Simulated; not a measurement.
Program: an electronic-structure code.

input.yaml

```yaml
crystal:
  lattice:
    - [10.47, 0.0, 0.0]
    - [5.235, 7.403408, 0.0]
    - [0.0, 0.0, 16.935605]
  atoms:
    - { symbol: Li, position: [0.0, 0.0, 0.0590472] }
    - { symbol: Li, position: [0.3333333, 0.0, 0.0590472] }
    - { symbol: Li, position: [0.6666667, 0.0, 0.0590472] }
    - { symbol: Li, position: [0.0, 0.3333333, 0.0590472] }
    - { symbol: Li, position: [0.3333333, 0.3333333, 0.0590472] }
    - { symbol: Li, position: [0.6666667, 0.3333333, 0.0590472] }
    - { symbol: Li, position: [0.0, 0.6666667, 0.0590472] }
    - { symbol: Li, position: [0.3333333, 0.6666667, 0.0590472] }
    - { symbol: Li, position: [0.6666667, 0.6666667, 0.0590472] }
    - { symbol: Li, position: [-0.17298324, 0.32652498, 0.18552353] }
    - { symbol: Li, position: [0.35873776, 0.33219842, 0.31459121] }
    - { symbol: Li, position: [0.50449757, 0.32603178, 0.18007544] }
    - { symbol: Li, position: [-0.15162701, 0.63326302, 0.19634974] }
    - { symbol: Li, position: [0.17173223, 0.66892027, 0.19443639] }
    - { symbol: Li, position: [0.49551476, 0.66835819, 0.19312955] }
    - { symbol: Li, position: [-0.16260044, 0.98557476, 0.19361113] }
    - { symbol: Li, position: [0.15481319, 1.02512667, 0.19757978] }
    - { symbol: Li, position: [0.51053252, 0.98668099, 0.19465195] }
    - { symbol: Li, position: [-0.01697756, 0.047339, 0.33377711] }
    - { symbol: Li, position: [0.29495391, 0.06021932, 0.33437656] }
    - { symbol: Li, position: [0.67389161, -0.00710374, 0.33181816] }
    - { symbol: Li, position: [0.17791411, 0.32997425, 0.19033741] }
    - { symbol: Li, position: [0.52092135, 0.32799468, 0.45287095] }
    - { symbol: Li, position: [0.65813846, 0.33118726, 0.3094001] }
    - { symbol: Li, position: [0.02131119, 0.6041025, 0.33240661] }
    - { symbol: Li, position: [0.33595715, 0.67078882, 0.33230824] }
    - { symbol: Li, position: [0.701446, 0.61293006, 0.33383156] }
    - { symbol: Ga, position: [-0.00423458, 0.32982916, 0.29423388] }
basis:
  ecutwfc: 420.0
kpoints:
  mp_grid: { grid: [3, 3, 1] }
hamiltonian:
  xc: lda
scf:
  occupations: { method: gaussian, width: 0.05 }
  lower_state_search: "off"
  max_iter: 97
neb:
  images: 7
  f_tol: 0.05
  initial_path: linear
  max_iterations: 8
  constraints: [{ sites: [0, 1, 2, 3, 4, 5, 6, 7, 8] }]
  final_atoms:
    - { symbol: Li, position: [0.0, 0.0, 0.0590472] }
    - { symbol: Li, position: [0.3333333, 0.0, 0.0590472] }
    - { symbol: Li, position: [0.6666667, 0.0, 0.0590472] }
    - { symbol: Li, position: [0.0, 0.3333333, 0.0590472] }
    - { symbol: Li, position: [0.3333333, 0.3333333, 0.0590472] }
    - { symbol: Li, position: [0.6666667, 0.3333333, 0.0590472] }
    - { symbol: Li, position: [0.0, 0.6666667, 0.0590472] }
    - { symbol: Li, position: [0.3333333, 0.6666667, 0.0590472] }
    - { symbol: Li, position: [0.6666667, 0.6666667, 0.0590472] }
    - { symbol: Li, position: [-0.17298324, 0.32652498, 0.18552353] }
    - { symbol: Li, position: [0.35873776, 0.33219842, 0.31459121] }
    - { symbol: Li, position: [0.50449757, 0.32603178, 0.18007544] }
    - { symbol: Li, position: [-0.15162701, 0.63326302, 0.19634974] }
    - { symbol: Li, position: [0.17173223, 0.66892027, 0.19443639] }
    - { symbol: Li, position: [0.49551476, 0.66835819, 0.19312955] }
    - { symbol: Li, position: [-0.16260044, 0.98557476, 0.19361113] }
    - { symbol: Li, position: [0.15481319, 1.02512667, 0.19757978] }
    - { symbol: Li, position: [0.51053252, 0.98668099, 0.19465195] }
    - { symbol: Li, position: [-0.01697756, 0.047339, 0.33377711] }
    - { symbol: Li, position: [0.29495391, 0.06021932, 0.33437656] }
    - { symbol: Li, position: [0.67389161, -0.00710374, 0.33181816] }
    - { symbol: Li, position: [0.17791411, 0.32997425, 0.19033741] }
    - { symbol: Li, position: [0.52092135, 0.32799468, 0.45287095] }
    - { symbol: Li, position: [0.65813846, 0.33118726, 0.3094001] }
    - { symbol: Li, position: [0.02131119, 0.6041025, 0.33240661] }
    - { symbol: Li, position: [0.33595715, 0.67078882, 0.33230824] }
    - { symbol: Li, position: [0.701446, 0.61293006, 0.33383156] }
    - { symbol: Ga, position: [-0.00423458, 0.32982916, 0.29423388] }
  order_check: true
```

Command:

```bash
$ dft run input.yaml --threads 4 --pin off --max-ram 10240MiB --backend cpu --events-out ev --progress --plain --runs-dir out
```

What happens when this is run?

The program refused the input.

```
Error: invalid value for `neb.final_atoms`: is identical to crystal.atoms — the two endpoints must differ for a path to exist
```

Cost: the LDA path search behind this (28 atoms in its input) lasted 0.02 s of wall time on 4 threads of Intel Xeon 6975P-C (Granite Rapids). The host was shared with other jobs. The program was a development build.
